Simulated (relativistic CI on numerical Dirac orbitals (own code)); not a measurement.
Fr10+: q coefficients and field-shift factors

Computed by Dirac-Coulomb-Breit CI, separate exchange-only KLI orbitals for each configuration, derivatives by finite differences, unscaled Slater integrals, QED left out (own radial code, finite nucleus).

Configuration list (outside the closed core [Kr] 4d10 4f14): 5s2 5p6 5d9, 5s2 5p6 5d8 6s, 5s2 5p6 5d8 5f, 5s2 5p5 5d10, 5s2 5p6 5d7 6s2, 5s2 5p6 5d8 6p, 5s2 5p6 5d7 6s 6p, 5s 5p6 5d10. Levels of other configurations are missing.

With x = (α/α₀)² − 1 an excitation energy changes as ω = ω₀ + qx; K = 2q/ω₀ is the relative enhancement. Terms are leading LS components, so labels can repeat. The field-shift factor is F = δν/δ⟨r²⟩ for the transition from the lowest level.

Lowest level 5s2 5p6 5d9 2D_5/2.

```
                Level  ω₀ (cm⁻¹)  q (cm⁻¹)  F (GHz/fm²)
   5s2 5p6 5d9 2D_3/2      42131     40950         4.75
5s2 5p6 5d8 6s 4F_9/2     358033   -188900          456
5s2 5p6 5d8 6s 2F_7/2     368567   -183000          444
5s2 5p6 5d8 6s 2D_5/2     375096   -188600          452
5s2 5p6 5d8 6s 2D_3/2     378830   -184800          448
5s2 5p6 5d8 6s 4P_1/2     401451   -180700          454
5s2 5p6 5d8 6s 4F_5/2     402373   -146700          457
5s2 5p6 5d8 6s 4F_7/2     402551   -147500          451
5s2 5p6 5d8 6s 4P_3/2     414869   -146900          460
5s2 5p6 5d8 6s 2F_5/2     416903   -144900          451
5s2 5p6 5d8 6s 2P_3/2     424020   -143800          451
5s2 5p6 5d8 6s 2G_9/2     426702   -148600          455
5s2 5p6 5d8 6s 2G_7/2     428325   -146300          452
```

At this charge energies of transitions that change n are usually good to better than 1 %, and those within a shell (Δn = 0) to a few per cent. Levels and lines within the n = 5 or 6 shells can be off by up to 10 % or somewhat more, and those that change n by about 2 %, since core polarisation is missing.

Problem. Which transition from the lowest level has the largest |K|?

Solution. 5s2 5p6 5d9 2D_3/2 at 42131 cm⁻¹, K = 1.94.
